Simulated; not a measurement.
One start relaxed at several levels (unnamed code in def2-TZVP; the program runs unrestricted): [Zn(OH)2]+, multiplicity 2.

```xyz
5

Zn     0.0155     0.2031     0.0179
O      1.2430    -0.1525    -1.0849
H      1.7686     0.5423    -1.4996
O     -1.2034    -0.5405     0.9760
H     -1.8237    -0.0524     1.5907
```
Charge +1, spin multiplicity 2.

Bonds are judged by distance (1.2 times the sum of covalent radii, 1.32 for bridging hydrogen, 1.5 where pieces are held stiffly; atoms across a flat four-ring of two O, N, S or halogen bridges, and doubly bridged s-block atoms, are not joined).

The multiplicity alone is fixed; the levels may sit in different spatial states.

```csv
level,first stationary point,lowering from it (kcal/mol),final structure,point group,O–Zn bonds (Å),O–H bonds (Å),lowest mode (cm⁻¹),"rough cost (core-s, shared machine)"
PBE,minimum,0.0,"same bonds, bent, 171°",C2v,1.792,0.984,149,100
r2SCAN,minimum,0.0,"same bonds, bent, 171°",C2v,1.770,0.975,146,300
B3LYP (VWN5),minimum,0.0,"same bonds, bent, 171°",C2v,1.788,0.975,141,200
PBE0,minimum,0.0,"same bonds, bent, 172°",C2v,1.776,0.971,138,200
```

No other multiplicity that converged ends lower.
PBE, r2SCAN, B3LYP (VWN5): At the end point <S²> = 0.76.
PBE0: At the end point <S²> = 0.77.
